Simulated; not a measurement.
Gas-phase electronic energies from the program, PBE0-D4/def2-TZVP geometries. CBS: MP2 limit from def2 TZ/QZ plus the TZ coupled-cluster correction, frozen cores. This one scheme is used for every species. DFT in def2-TZVPP.

Consider the hydrogenolysis of a C–F bond: `FC1=C(F)C(F)(F)C1` + H₂ → `FC1=CCC1(F)F` + H–F.

CCSD(T)/CBS gives -110.6 kJ/mol.

**Question.** Another level gave -96.7 kJ/mol. Which?
A. B97M-V/def2-TZVPP
B. ωB97M-V/def2-TZVPP
C. SCS-MP2/def2-TZVPP
D. BHLYP/def2-TZVPP

**Answer.** B. ωB97M-V -96.7, B97M-V -89.6, BHLYP -102.7, SCS-MP2/def2-TZVPP -108.1 kJ/mol.

**Question.** What do rigid-rotor, harmonic-oscillator terms from PBE0-D4/def2-TZVP frequencies (298.15 K, 1 bar) make of the CCSD(T)/CBS value? (Best estimate.)

**Answer.** The program gave: ΔZPE = +17.9 kJ/mol, ΔH = -94.6 kJ/mol, ΔS = 24 J/(mol·K), ΔG = -101.9 kJ/mol.

Largest T1 diagnostic among the species: 0.012.

From PBE to PBE0 (25 % exact exchange), in def2-TZVPP and without D4, ΔE moves by −8.5 kJ/mol. At CCSD(T), def2-SVP lies +17.1 kJ/mol from the extrapolated value and def2-TZVPP +4.6 kJ/mol. Leaving LDA and LC-ωPBE aside and taking each functional with its dispersion term where it has one, the values, not all of them listed here, spread over 18.0 kJ/mol, from PBE-QIDH to revPBE-D4. LDA lies +6.4 kJ/mol from PBE without D4.

CCSD(T)/CBS has its own doubt, a few kJ/mol and more with outer-core shells, so smaller differences from it don't rank the levels.

Wall-clock times of runs on species here (2 to 10 atoms): PBE-D4/def2-TZVPP single point (4 runs), 0.1 to 7.5 s each on 2 to 4 threads; B97M-V/def2-TZVPP single point (4 runs), 0.15 to 17 s each on 2 to 4 threads; LC-wPBE/def2-TZVPP single point, 7.5 s on 4 threads; CCSD(T)/def2-TZVPP single point (4 runs), 0.1 s to 13 min each on 2 to 4 threads. The processor was Arm Neoverse V1 (where recorded). Some hosts were shared, and the program was a development build.
